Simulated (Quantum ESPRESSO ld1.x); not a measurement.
Ag11+, 36 electrons, occupied as [Kr].

Method: scalar-relativistic Kohn-Sham, LDA (Slater exchange, Perdew-Zunger correlation), spin-unpolarised, spherical densities, point nucleus; computed with ld1.x of Quantum ESPRESSO 7.5.

Energy parts (eV):
total: -143518.33
kinetic: 149119.99
electron-nucleus: -338653.59
Hartree: 49717.38
exchange-correlation: -3702.11

Orbitals (lengths in bohr, moments of r in powers of bohr; <r^-3> diverges for s and p1/2; r(max) is where P^2 peaks; r(90%) holds 90 % of the orbital's charge):
| orbital | occ. | eigenvalue (eV) | <r^-3> | r(90%) | r(max) | <r> |
|---|---|---|---|---|---|---|
| 1s | 2 | -25530.6 | - | 0.0559 | 0.020 | 0.03114 |
| 2s | 2 | -3959.81 | - | 0.209 | 0.114 | 0.1350 |
| 2p | 6 | -3578.17 | 3774 | 0.192 | 0.091 | 0.1177 |
| 3s | 2 | -909.295 | - | 0.542 | 0.334 | 0.3679 |
| 3p | 6 | -783.952 | 681.3 | 0.551 | 0.326 | 0.3663 |
| 3d | 10 | -586.625 | 93.65 | 0.542 | 0.273 | 0.3431 |
| 4s | 2 | -301.604 | - | 1.21 | 0.798 | 0.8477 |
| 4p | 6 | -261.408 | 145.2 | 1.29 | 0.830 | 0.8934 |

The highest occupied level is 4p at -261.41 eV. The density falls to 0.001 e/bohr^3 at r = 2.06 bohr. For comparison, the ionisation energy in NIST's Atomic Spectra Database is 271.5 eV (semi-empirical). In exact Kohn-Sham theory the highest level is minus the ionisation energy, but local and semilocal functionals leave it too shallow, through self-interaction and a potential that decays too fast; potentials with the right tail come closer. Summed over all electrons, <r^2> = 9.815 bohr^2, which gives a Langevin (diamagnetic) susceptibility term of -7.77 x 10^-6 cm^3/mol.

Run time: the calculation behind this took 1.5 s of wall time on one thread (processor not recorded).
